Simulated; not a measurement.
Reactions of `O[AsH][GeH3]`.

Computed with an electronic-structure code on PBE0-D4/def2-TZVP structures; ΔE is electronic, products minus reactants. CBS: MP2 limit from def2 TZ/QZ plus the TZ coupled-cluster correction, frozen cores. This one scheme is used for every species. DFT in def2-TZVPP. Elements past krypton have def2 core potentials. For As, Ge, Te outer-core shells are correlated without core-valence functions, which leaves a few kJ/mol of doubt a bond. Scalar relativity is left out up to krypton. Each species was taken in one conformer, which may not be the lowest.

```tsv
reaction	CCSD(T)/CBS(def2) (kJ/mol)
`O[AsH][GeH3]` + `C[SiH2]N` → `C[SiH2][NH][GeH3]` + `O[AsH2]`	?
`O[AsH][GeH3]` + `OCN[SiH3]` → `O[AsH]O` + `[SiH3]N[CH2][GeH3]`	-17
`O[AsH][GeH3]` + `OB1O[SiH2]1` → `[GeH3][B]1O[SiH2]1` + `O[AsH]O`	134
`O[AsH][GeH3]` + `C[SiH2]OC(F)(F)F` → `C[SiH2][AsH]O` + `FC(F)(F)[O][GeH3]`	68
`O[AsH][GeH3]` + `NC(=O)S` → `O=C(S)[NH][GeH3]` + `O[AsH2]`	?
`O[AsH][GeH3]` + `OCCO` → `OC[CH2][GeH3]` + `O[AsH]O`	-46
`O[AsH][GeH3]` + `C[Te][Te]C` → `C[Te][AsH]O` + `C[Te][GeH3]`	-17
`O[AsH][GeH3]` + `CNC(S)S` → `S[CH](S)[GeH3]` + `CN[AsH]O`	-17
`O[AsH][GeH3]` + `O[SiH](O)F` → `O[SiH](F)[O][GeH3]` + `O[AsH2]`	-6
`O[AsH][GeH3]` + `[NH2][GeH]([OH])[F]` → `N[AsH]O` + `[OH][GeH]([F])[GeH3]`	?
```

**Question.** Fill in the missing values. (An estimate is asked.)

**Answer.** The calculation gave: `O[AsH][GeH3]` + `C[SiH2]N` → `C[SiH2][NH][GeH3]` + `O[AsH2]`: +21.5 kJ/mol; `O[AsH][GeH3]` + `NC(=O)S` → `O=C(S)[NH][GeH3]` + `O[AsH2]`: +5.4 kJ/mol; `O[AsH][GeH3]` + `[NH2][GeH]([OH])[F]` → `N[AsH]O` + `[OH][GeH]([F])[GeH3]`: +30.3 kJ/mol.

Largest T1 diagnostic: 0.015, for `NC(=O)S`.

Wall-clock times of runs on species here (5 to 13 atoms): PBE0-D4/def2-TZVPP single point (27 runs), 1.1 to 9.5 s each on 2 to 4 threads, plus one NVIDIA H100 GPU for one of the runs; CCSD(T)/def2-TZVPP single point (27 runs), 2.9 s to 6.7 min each on 2 to 4 threads, plus one NVIDIA H100 GPU for 3 of the runs. They ran on various AMD EPYC, Arm Neoverse and Intel Xeon processors (where recorded). Some hosts and some GPUs were shared, and the program was a development build.
